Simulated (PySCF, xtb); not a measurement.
4,4-difluoro-1,3-dioxolane (C3H4F2O2), SMILES FC1(F)COCO1. The values are those of a single conformer.

Harmonic wavenumbers (cm⁻¹) from GFN2-xTB (xtb) at its own minimum, in rising order: 87, 218, 328, 403, 475, 488, 634, 716, 849, 905, 980, 1019, 1071, 1073, 1097, 1120, 1146, 1189, 1202, 1271, 1303, 1436, 1468, 2830, 2913, 2994, 3019.

**Question.** What does PBE0-D3(BJ)/def2-SVP run with PySCF 2.14.0 give at its own minimum? (An estimate is asked for; the answer gives what the named calculation found.)

**Answer.** 81, 242, 349, 442, 524, 538, 699, 762, 870, 967, 1034, 1099, 1148, 1175, 1199, 1228, 1257, 1281, 1309, 1395, 1447, 1478, 1530, 3003, 3044, 3161, 3182. Paired by order, the mean absolute difference is 82 cm⁻¹ and the zero-point energies are 46.1 and 49.2 kcal/mol.
